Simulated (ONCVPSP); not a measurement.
# Pseudopotential generation for gold: ONCV, PBE, scalar-relativistic.

The input file (ONCVPSP 4.0.1):

```
# ATOM AND REFERENCE CONFIGURATION
# atsym  z   nc   nv     iexc    psfile
  Au 79.00   12    2        4      upf
#
#   n    l    f
    1    0    2.00
    2    0    2.00
    2    1    6.00
    3    0    2.00
    3    1    6.00
    3    2   10.00
    4    0    2.00
    4    1    6.00
    4    2   10.00
    4    3   14.00
    5    0    2.00
    5    1    6.00
    5    2   10.00
    6    0    1.00
#
# PSEUDOPOTENTIAL AND OPTIMIZATION
# lmax
    2
#
#   l,   rc,      ep,       ncon, nbas, qcut
    0    1.85    0.00    4    7    4.20
    1    1.95    0.41    4    8    3.40
    2    2.30    0.00    4    9    6.00
#
# LOCAL POTENTIAL
# lloc, lpopt,  rc(5),   dvloc0
    4    5    1.55    0.00
#
# VANDERBILT-KLEINMAN-BYLANDER PROJECTORs
# l, nproj, debl
    0    1    2.60
    1    1    0.80
    2    2    3.80
#
# MODEL CORE CHARGE
# icmod, fcfact, rcfact
    1    0.70    0.00
#
# LOG DERIVATIVE ANALYSIS
# epsh1, epsh2, depsh
   -2.00    5.00    0.02
#
# OUTPUT GRID
# rlmax, drl
    6.00    0.01
#
# TEST CONFIGURATIONS
# ncnf
    4
# nvcnf
#   n    l    f
    2
    5    2   10.00
    6    0    0.00
#
    2
    5    2    9.00
    6    0    0.00
#
    2
    5    2    8.00
    6    0    0.00
#
    3
    5    2    9.00
    6    0    1.00
    6    1    1.00
#
```

Command:

```bash
oncvpsp.x < Au.dat > Au.out
```

Resulting log (shortened: citation, most of the input echo, consistency checks and plot data are left out):

```
ONCVPSP  (Optimized Norm-Conservinng Vanderbilt PSeudopotential)
scalar-relativistic version 4.0.1

#   n    l    f        energy (Ha)
    1    0    2.00    -2.9689259E+03
    2    0    2.00    -5.2382240E+02
    2    1    6.00    -4.5276778E+02
    3    0    2.00    -1.2363495E+02
    3    1    6.00    -1.0302982E+02
    3    2   10.00    -8.1043342E+01
    4    0    2.00    -2.6835011E+01
    4    1    6.00    -2.0080110E+01
    4    2   10.00    -1.1976524E+01
    4    3   14.00    -2.9811731E+00
    5    0    2.00    -3.9824900E+00
    5    1    6.00    -2.1969617E+00
    5    2   10.00    -2.5273410E-01
    6    0    1.00    -2.1176012E-01

Reference configufation results
  iterations    27
  all-electron total energy (Ha)   -1.90118705D+04

Begin loop to  construct optimized pseudo wave functions
and semi-local pseudopoentials for all angular momenta

Calculating optimized projector #   1

 for l=   0

    Fraction of norm inside rc  0.150395
    Optimizing pswf for qcut=   4.21 a_B^-1,  ecut=   8.85 Ha

optimize: ERROR ps0norm > uunorm, code will stop
```

The run stopped because the continuity conditions at rc already need more norm inside rc than the all-electron wave has, so norm conservation cannot be met.

The run took about 0.33 s on one core of a shared server CPU.
